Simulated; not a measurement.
Reaction 2 R1 + R2 → P1 + P2, each structure at its B3LYP-D3(BJ)/def2-TZVP stationary point, reached from a drawn start (curvature not checked).
R1, NO (SMILES [N]=O) (charge 0, multiplicity 2):
```
atom   x (Å)   y (Å)    z (Å)
----  ------  ------  -------
N     0.0000  0.0000  -0.5725
O     0.0000  0.0000   0.5725
```
P1: N2O (SMILES [N-]=[N+]=O), charge 0, multiplicity 1.
R2: H2 (SMILES [H][H]), charge 0, multiplicity 1.
P2: H2O (SMILES O), charge 0, multiplicity 1.

P less R. No zero-point or thermal terms; singlets are restricted closed shells; open shells are unrestricted; no spin–orbit coupling.

Correlated levels freeze the cores.

The values were computed with an electronic-structure code (Gaussian orbitals). No computed number here is a measurement.

Total energies in hartree:

| structure | PBE/def2-TZVPP | B3LYP/def2-TZVPP | CCSD(T)/cc-pVQZ |
|---|---|---|---|
| R1 | -129.815788 | -129.947229 | -129.754347 |
| P1 | -184.568931 | -184.743763 | -184.461447 |
| R2 | -1.166122 | -1.180004 | -1.173794 |
| P2 | -76.380147 | -76.466662 | -76.359711 |

Question: Work out the reaction energy at each level in eV (1 hartree = 27.21139 eV), and say how far PBE/def2-TZVPP lies from CCSD(T)/cc-pVQZ.

Answer: 
- PBE/def2-TZVPP: (-184.568931) + (-76.380147) − (-1.166122) − 2 × (-129.815788) = -0.151380 hartree = -4.119 eV
- B3LYP/def2-TZVPP: (-184.743763) + (-76.466662) − (-1.180004) − 2 × (-129.947229) = -0.135963 hartree = -3.700 eV
- CCSD(T)/cc-pVQZ: (-184.461447) + (-76.359711) − (-1.173794) − 2 × (-129.754347) = -0.138670 hartree = -3.773 eV
PBE/def2-TZVPP less CCSD(T)/cc-pVQZ: -0.346 eV. CCSD(T)/cc-pVQZ is the level counted from, the highest shown, and no exact or measured value.

The program is a code for electronic structure.
